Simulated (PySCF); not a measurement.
Species: C6H12FGeP.
SMILES with atom numbers: `[CH2:1]=[CH:2][CH2:3][C@@:4]1([F:5])[CH2:6][CH2:7][Ge@@H:8]1[PH2:9]` (hydrogens: H10, H11 on C1; H12 on C2; H13, H14 on C3; H15, H16 on C6; H17, H18 on C7; H19 on Ge8; H20, H21 on P9)

Level of theory: PBE0-D3(BJ)/def2-SVP geometry optimisation, gas phase (PySCF 2.14.0).

**Question.** Give the optimised bond lengths and angles.

**Answer.** 
```tsv
bond	length (Å)
C1=C2	1.332
C2–C3	1.496
C3–C4	1.509
C4–F5	1.394
C4–C6	1.536
C6–C7	1.544
C7–Ge8	1.984
Ge8–P9	2.314
C4–Ge8	2.014
C1–H10	1.095
C1–H11	1.093
C2–H12	1.099
C3–H13	1.105
C3–H14	1.104
C6–H15	1.103
C6–H16	1.104
C7–H17	1.098
C7–H18	1.100
Ge8–H19	1.545
P9–H20, P9–H21	1.430
```

Bonds in one row agree within 0.01 Å and their mean is given. A selection of angles:
```tsv
angle	degrees
C1–C2–C3	125.2
C2–C3–C4	112.5
C3–C4–F5	108.5
C3–C4–C6	118.6
C3–C4–Ge8	126.0
F5–C4–C6	108.1
F5–C4–Ge8	105.8
C6–C4–Ge8	87.5
C4–C6–C7	102.7
C6–C7–Ge8	88.4
C7–Ge8–P9	119.1
C4–Ge8–C7	74.0
C4–Ge8–P9	117.8
```

Dihedral angles: C1–C2–C3–C4 -116° (anticlinal); C2–C3–C4–F5 63° (synclinal); C3–C4–C6–C7 153° (antiperiplanar); C4–C6–C7–Ge8 -23° (synperiplanar); C6–C7–Ge8–P9 131° (anticlinal); C3–C4–Ge8–C7 -142° (anticlinal).

Ge8 (germanium bonded to 2 C, P and H) has angles from 74.0° to 119.1°. Of the pairs four or more bonds apart, F5···H20 is among the closest relative to their van der Waals radii: 2.73 Å, 102 % of the sum of Bondi's values. The C–Ge distances run from 1.984 Å (C7–Ge8, drawn single) to 2.014 Å (C4–Ge8, drawn single), a spread of 0.030 Å. P9 (three-coordinate phosphorus) is pyramidal (angles 93.4°, 93.0° and 91.0°, sum 277.4°, 0.89 Å off the plane of its three neighbours). The 4-membered ring C4–C6–C7–Ge8 has internal angles of 74.0° to 102.7° (sum 353°, against 360° for a flat polygon); it is puckered, 0.15 Å rms from its mean plane, widest ring torsion 23°. The 5 C–C bonds span 1.332 Å (C1=C2, drawn double) to 1.544 Å (C6–C7, drawn single), a spread of 0.212 Å.

Point group: C1 (no symmetry element, even within 0.4 Å). Stationary, but not proved a minimum. The numbers are those of one conformer (C1–C2–C3–C4 -116°, C2–C3–C4–F5 63°, C7–Ge8–P9–H -69° and -162°, C3–C4–C6–C7 153°, C4–C6–C7–Ge8 -23°, C6–C7–Ge8–P9 131°, C3–C4–Ge8–C7 -142°).

Cost: about 15 min of CPU time on one thread; the machine was shared, so the figure is rough. That covers the optimisation of the geometry.
